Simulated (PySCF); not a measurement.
Input of a run (PBE0-D3(BJ)/def2-SVP geometry optimisation, gas phase (PySCF 2.14.0)), started from GFN2-xTB:
```
{"job": {"xc": "PBE0", "basis": "def2-SVP", "d3": "d3bj", "grid": 1, "kind": "geom"}, "charge": 0, "multiplicity": 1}
C     -2.244750     0.157144     2.127574
C     -2.409999    -0.287750     0.666466
Al    -1.101801     0.658814    -0.546940
N     -1.201473    -0.540895    -2.269102
O      0.528318     0.638770    -0.255527
C      1.879212     0.578278     0.059005
C      2.102421    -0.351290     1.252255
C      2.684210     0.107135    -1.155193
H     -2.963883    -0.330135     2.790241
H     -1.242125    -0.076770     2.485192
H     -2.380672     1.234785     2.213093
H     -2.363057    -1.388322     0.650545
H     -3.439530    -0.050989     0.361967
H     -1.563219     1.962845    -1.246677
H     -0.899611    -1.501192    -2.132159
H     -0.558947    -0.086379    -2.910540
H     -2.126577    -0.540951    -2.683769
H      2.218326     1.589758     0.331624
H      3.152469    -0.370861     1.532921
H      1.777377    -1.357713     0.997761
H      1.513381    -0.002632     2.096809
H      2.501483     0.771124    -1.997417
H      3.747563     0.107848    -0.930238
H      2.379150    -0.900859    -1.430333
```

Output (energies in Eh, forces in Eh/bohr):
```
step   0  E = -571.83695177  max force = 0.037526
step   1  E = -571.84275472  max force = 0.004699
step   2  E = -571.84329392  max force = 0.003052
step   3  E = -571.84356715  max force = 0.002369
step   4  E = -571.84368291  max force = 0.002298
step   5  E = -571.84415451  max force = 0.006033
step   6  E = -571.84471318  max force = 0.011289
step   7  E = -571.84514171  max force = 0.014123
step   8  E = -571.84620608  max force = 0.005151
step   9  E = -571.84652598  max force = 0.001440
step  10  E = -571.84663109  max force = 0.001645
step  11  E = -571.84671007  max force = 0.001807
step  12  E = -571.84680794  max force = 0.001915
step  13  E = -571.84686347  max force = 0.001140
step  14  E = -571.84690095  max force = 0.000787
step  15  E = -571.84692222  max force = 0.000635
step  16  E = -571.84694121  max force = 0.000764
step  17  E = -571.84696674  max force = 0.000835
step  18  E = -571.84700422  max force = 0.001291
step  19  E = -571.84706184  max force = 0.001779
step  20  E = -571.84714369  max force = 0.001745
step  21  E = -571.84720619  max force = 0.002740
step  22  E = -571.84737192  max force = 0.001513
step  23  E = -571.84760348  max force = 0.002107
step  24  E = -571.84770014  max force = 0.001746
step  25  E = -571.84779246  max force = 0.000677
step  26  E = -571.84784856  max force = 0.000712
step  27  E = -571.84788966  max force = 0.001109
step  28  E = -571.84790519  max force = 0.000798
step  29  E = -571.84790826  max force = 0.000228
optimisation converged
```

Question: Summarise the run.

Answer: The energy falls by 6.9 kcal/mol over 30 energy and gradient evaluations, the largest force component goes from 0.0375 to 2.3e-04 Eh/bohr, and the atoms move by 0.568 Å rms after alignment. The bond that changes most is Al3–O5 (ends: aluminium bonded to C, N, O and H; oxygen bonded to Al and C), which lengthens by 0.099 Å. Bonds longer at the end by more than 0.005 Å: 16 of 23; shorter: 5. Among the angles that change most is Al3–O5–C6, from 176.5° to 134.3°. Among the dihedrals that turn most is C2–Al3–N4–H17, from 63° to 125°. The energy never rose by more than 1e-6 Eh on the way. The first step brought 53 % of the lowering.

Question: What are the final bond lengths?

Answer: C1–C2 1.530 Å, C2–Al3 1.977 Å, Al3–N4 2.055 Å, Al3–O5 1.755 Å, O5–C6 1.393 Å, C6–C7 1.524 Å, C6–C8 1.521 Å, C1–H9 1.104 Å, C1–H10 1.103 Å, C1–H11 1.103 Å, C2–H12 1.108 Å, C2–H13 1.108 Å, Al3–H14 1.609 Å, N4–H15 1.020 Å, N4–H16 1.024 Å, N4–H17 1.020 Å, C6–H18 1.112 Å, C7–H19 1.101 Å, C7–H20 1.102 Å, C7–H21 1.101 Å, C8–H22 1.101 Å, C8–H23 1.101 Å, C8–H24 1.102 Å. Numbering counts from 1 in the input's order; the species is `C[CH2][Al@H-]([NH3+])[O]C(C)C`.

The run used 196 basis functions and 189 SCF cycles in all.

Whether it is a minimum is left open (no frequencies). One conformer, not necessarily the lowest.

Run time: the PBE0-D3(BJ)/def2-SVP geometry optimisation behind this (24 atoms in its input) needed 11 min of wall time on one thread (processor not recorded).
